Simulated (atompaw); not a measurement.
Logarithmic derivatives: polonium, PAW (atompaw)

Po (Z = 84), PAW, made with atompaw 4.2.0.5 (PBE, scalar-relativistic). Core [Xe] 4f14 5d10, reference 6s2 6p4. Waves: 6s (bound): rc 2.35 bohr; 6s channel at 2.6 Ry: rc 2.35 bohr; 6p (bound): rc 2.35 bohr; 6p channel at 0.2 Ry: rc 2.35 bohr; 6d channel at 0.5 Ry: rc 2.35 bohr. Local part: bessel scheme, radius 1.70 bohr. Core correction: smooth core density matched at 2.30 bohr. Augmentation charge: besselshape compensation charge, radius 2.00 bohr; PAW radius 2.35 bohr; waves and projectors: custom polynom vanderbiltortho.

The phase is arctan(r·u′/u) with u = r·R(r), unwrapped; energies in Ry, scanned from -3 to 5 Ry. A pole is an energy at which the radial function vanishes at the test radius. The pseudo phase is shifted by a multiple of π to meet the all-electron one at the reference energy, and phase errors are pseudo minus all-electron; the curves can meet again beyond the range given. Levels narrower than the energy grid can be missing from the lists of poles.

```json
{"channel": "s", "radius (bohr)": "2.36", "reference energy (Ry)": "-1.24", "poles, all-electron": "0.40", "poles, pseudo": "0.40, 3.78", "unbroken range about the reference energy with phases within 0.05 rad": "below 3.7", "phase error 1 Ry above the reference energy (rad)": "-0.000"}
{"channel": "p", "radius (bohr)": "2.36", "reference energy (Ry)": "-0.41", "poles, all-electron": "2.53", "poles, pseudo": "2.39, 3.26", "unbroken range about the reference energy with phases within 0.05 rad": "below 2.7", "phase error 1 Ry above the reference energy (rad)": "-0.000"}
{"channel": "d", "radius (bohr)": "2.36", "reference energy (Ry)": "0.50", "poles, all-electron": "-2.28", "poles, pseudo": "2.18", "unbroken range about the reference energy with phases within 0.05 rad": "-1.2 to 1.0", "phase error 1 Ry above the reference energy (rad)": "-0.715"}
```

Phases in the p channel:

```csv
E (Ry),all-electron,pseudo
-3.00,1.261,1.260
-2.76,1.240,1.240
-2.52,1.215,1.215
-2.28,1.185,1.184
-2.04,1.146,1.146
-1.80,1.096,1.096
-1.56,1.029,1.029
-1.32,0.935,0.935
-1.08,0.796,0.796
-0.84,0.580,0.580
-0.60,0.244,0.244
-0.36,-0.204,-0.204
-0.12,-0.627,-0.627
0.12,-0.924,-0.924
0.36,-1.113,-1.113
0.60,-1.236,-1.236
0.84,-1.322,-1.322
1.08,-1.384,-1.385
1.32,-1.432,-1.433
1.56,-1.470,-1.471
1.80,-1.501,-1.503
2.04,-1.527,-1.531
2.28,-1.550,-1.558
2.52,-1.570,-1.587
2.76,-1.589,-1.641
3.00,-1.606,-4.540
3.24,-1.622,-4.710
3.48,-1.638,-4.741
3.72,-1.653,-4.761
3.96,-1.669,-4.777
4.20,-1.685,-4.792
4.44,-1.702,-4.807
4.68,-1.719,-4.821
4.92,-1.739,-4.835
```

Timing: the atompaw run behind this needed 6.3 s of wall time on one thread (processor not recorded).
